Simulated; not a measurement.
Reactions of BFH7NSi2, SMILES `B[SiH2]N[SiH2]F`.

Isolated molecules relaxed with PBE0-D4/def2-TZVP; ΔE leaves out vibrations. CBS: MP2 limit from def2 TZ/QZ plus the TZ coupled-cluster correction, frozen cores. This one scheme is used for every species. DFT in def2-TZVPP. Open shells (•) are unrestricted, without spin–orbit coupling. One conformer a species, not always the lowest.

```csv
reaction,B2PLYP (kcal/mol),CCSD(T)/CBS(def2) (kcal/mol)
`B[SiH2]N[SiH2]F` + `NC(=O)S` → `BNC(=O)S` + `F[SiH2]N[SiH3]`,-39.5,-37.7
`B[SiH2]N[SiH2]F` + CH₃OH → `CO[SiH2]N[SiH2]F` + BH₃,-33.3,-31.8
`B[SiH2]N[SiH2]F` → `FBN([SiH3])[SiH3]`,-36.0,-34.2
`B[SiH2]N[SiH2]F` + `BO` → `B[SiH2]BO` + `N[SiH2]F`,14.0,14.8
`B[SiH2]N[SiH2]F` → `B[SiH](F)[SiH2]N`,19.8,20.5
`B[SiH2]N[SiH2]F` + `BC(=C)S` → `BC(=C)S[SiH2]F` + `B[SiH2]N`,3.8,3.9
`B[SiH2]N[SiH2]F` → `[BH2]`• + `F[SiH2]N[SiH2]`•,83.4,88.3
`B[SiH2]N[SiH2]F` + `C[CH2][AlH][CH3]` → `F[SiH2]N[SiH3]` + `[BH2][Al]([CH3])[CH2]C`,-0.1,0.4
`B[SiH2]N[SiH2]F` + `N[SiH3]` → `B[SiH2]N[SiH3]` + `N[SiH2]F`,-2.7,-2.0
`B[SiH2]N[SiH2]F` + `C=CC(F)Cl` → `B[SiH2]N[SiH3]` + `C=CC(F)(F)Cl`,47.2,48.6
```

Largest T1 diagnostic: 0.016, for `BNC(=O)S`.

Wall times of runs on species here: PBE0-D4/def2-TZVP vibrational analysis (19 runs), 1.7 s to 2.9 min each. They ran on 2 to 4 threads of various AMD EPYC, Arm Neoverse and Intel Xeon processors (where recorded), plus one NVIDIA H100 GPU for one of the runs. Some shared hosts and GPUs; development build.
